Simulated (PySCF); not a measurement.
# Br3Si(SH), Br3HSSi: shieldings with and without spin–orbit coupling

Mapped SMILES: `[SH:1][Si:2]([Br:3])([Br:4])[Br:5]`. Hydrogens are named by the atom that carries them.

[PySCF integrals, density fitting: GIAO shieldings; PBE/pcSseg-1 (x2c-TZVPall-2c with s functions decontracted on Br), gas phase, finite nuclei, PBE0-D3(BJ)/def2-SVP geometry]

Equivalent atoms are averaged.

Isotropic shieldings, spin-free X2C:
```json
{"atoms": "Br3/Br4/Br5", "σ (ppm)": "2003"}
{"atoms": "H(S1)", "σ (ppm)": "28.74"}
```

Q: Give the shieldings of the two-component calculation and the changes.

A: 
| atoms | place against the nearest atom past Zn | spin change | σ, full (ppm) |
| --- | --- | --- | --- |
| Br3/Br4/Br5 | itself | +316 | 2318 |
| H(S1) | 3 bonds away | -0.05 | 28.69 |

Spin change: spin–orbit X2C less spin-free X2C; at a heavy nucleus it also holds the spin-dependent field terms, which shield all compounds of the element alike (a few ppm at F already). At H(S1) (3 bonds away): deshielded by 0.05 ppm, so its chemical shift rises against a spin-free estimate.

Q: How much does spin–orbit coupling lower the total energy, and what happens to the HOMO–LUMO gap?

A: With screened-nuclear spin–orbit coupling the energy falls by 6.2 eV, nearly all of it in the cores of the heavy atoms; the gap goes from 4.44 to 4.43 eV.

Time and hardware: of two timed runs behind this (inputs of 6 atoms), the shorter took 35 s of wall time and the longer 2.5 min, on one thread of Arm Neoverse V1. The hosts were shared with other jobs, which can slow a run.
